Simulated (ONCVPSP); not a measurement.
**What one change does to a pseudopotential (Th (Z = 90), ONCV)**

thorium (Th), optimised norm-conserving Vanderbilt (ONCV), made with ONCVPSP 4.0.1 (PBE, scalar-relativistic). Core [Xe] 4f14 5d10, reference 6s2 6p6 6d3 7s1. Waves: 6s+7s: rc 2.45 bohr, ncon 3, nbas 7, qcut 4.8 1/bohr, 2 projectors; 6p: rc 1.95 bohr, ncon 3, nbas 6, qcut 4.6 1/bohr, 2 projectors, debl 2.5 Ha; 6d: rc 4.00 bohr, ncon 3, nbas 7, qcut 3.4 1/bohr, 3 projectors, debl 2.5 Ha; f scattering state at 0.44 Ha: rc 3.85 bohr, ncon 4, nbas 8, qcut 3.3 1/bohr, 2 projectors, debl 1.5 Ha. Local part: polynomial inside 1.75 bohr (lpopt 5, dvloc0 0 Ha). Core correction: none.

In the f channel the program set the typed energies aside and used -0.104, 1.396 Ha.

Change: reference 6s2 6p6 6d2 7s1. In the f channel the program set the typed energies aside and used -0.360, 1.140 Ha.

Cutoffs: the cutoffs (Ha) at which the residual kinetic energy of the hardest occupied pseudo-wave falls to 1 and 0.1 mHa per electron; they do not see the model core or the augmentation charge, which bear on the density cutoff. Errors are all-electron minus pseudo energies relative to the spin-unpolarised reference configuration.

What does the change do?

The potential gets neither clearly harder nor softer (11 Ha and 29 Ha → 11 Ha and 29 Ha); the range in which the d phases agree narrows (upper end at the end of the scan → 0.3); neither file shows a bound ghost.

```csv
quantity,base,changed
"cutoff, loose",11 Ha,11 Ha
"cutoff, tight",29 Ha,29 Ha
loose cutoff by channel,"s 8.1 Ha, p 11 Ha, d 3.8 Ha","s 8.1 Ha, p 11 Ha, d 3.9 Ha"
bound ghosts,none,none
GHOST(+) flags under 300 eV,"s at 26.0 eV, f at 62.0 eV, p at 134.7 eV, d at 173.2 eV","s at 20.0 eV, f at 56.3 eV, p at 128.1 eV, d at 168.3 eV"
"largest error over its own tests, meV",+593,+20
s: phases at 2.49 bohr within 0.05 rad from the reference energy up to (Ha; the scan ends near 5),0.8,0.6
p: phases at 1.98 bohr within 0.05 rad from the reference energy up to (Ha; the scan ends near 5),3.4,3.2
d: phases at 4.06 bohr within 0.05 rad from the reference energy up to (Ha; the scan ends near 5),to the end of the scan,0.3
f: phases at 3.92 bohr within 0.05 rad from the reference energy up to (Ha; the scan ends near 5),0.1,-0.1
```

Base: These tests converged, but a pseudo level misses the all-electron one widely, so the file describes the atom poorly there or has found another state: 5f1 6s2 6p6 6d1 7s2: 5f by 1.5 eV.

Cost: of two timed runs behind this, the shorter needed 8 s of wall time and the longer 8.4 s, on one thread (processor not recorded).
